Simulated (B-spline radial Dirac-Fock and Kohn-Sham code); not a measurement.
## Neutral rutherfordium: differential elastic cross section for positrons at 4.93 keV

These are calculated numbers from an atomic code on a B-spline grid; the model is relativistic (Dirac) partial waves in the static field of the Dirac-Fock atom, without polarisation or absorption potentials.

```tsv
θ (°)	dσ/dΩ (a₀²/sr)
0	388
1	326
2	209
3	120
5	43.0
7	18.5
10	6.70
15	2.12
20	0.966
25	0.523
30	0.313
40	0.136
50	0.0701
60	0.0409
70	0.0262
80	0.0181
90	0.0133
100	0.0102
110	0.00824
120	0.00687
130	0.00593
140	0.00526
150	0.00481
160	0.00451
170	0.00434
180	0.00429
```

The total elastic cross section is 5.39 a₀², the first transport cross section 0.238 a₀² and the second, weighted with (3/2) sin²θ, 0.479 a₀². The mean deflection is ⟨1 − cos θ⟩ = 0.0441, and 0.87 % of the collisions scatter beyond 90°.
